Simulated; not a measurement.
Li2+, 1 electrons, occupied as 1s1 (the NIST ground configuration).

All-electron calculation, non-relativistic Kohn-Sham, LDA (Slater exchange, Perdew-Wang correlation), spin-polarised, spherical densities, point nucleus; open shells are filled with parallel spins first. Program: a radial shooting solver on a logarithmic mesh with Libxc functionals.

Energy parts (eV):
| part | energy |
|---|---|
| total | -119.788 |
| kinetic | 119.189 |
| electron-nucleus | -241.606 |
| Hartree | 25.073 |
| exchange-correlation | -22.444 |

Orbitals (lengths in bohr, moments of r in powers of bohr; r(max) is where P^2 peaks):
orbital  occ.  eigenvalue (eV)  r(max)   <r^2>
1s up       1        -101.9969  0.3358  0.3483

The highest occupied level is 1s up at -102.00 eV. Spin moment in Bohr magnetons: 1. For comparison, the ionisation energy in NIST's Atomic Spectra Database is 122.45 eV (theoretical). In exact Kohn-Sham theory the highest level is minus the ionisation energy, but local and semilocal functionals leave it too shallow, through self-interaction and a potential that decays too fast; potentials with the right tail come closer.

Timing: the run behind this took 0.03 s (wall time) on one thread (processor not recorded).
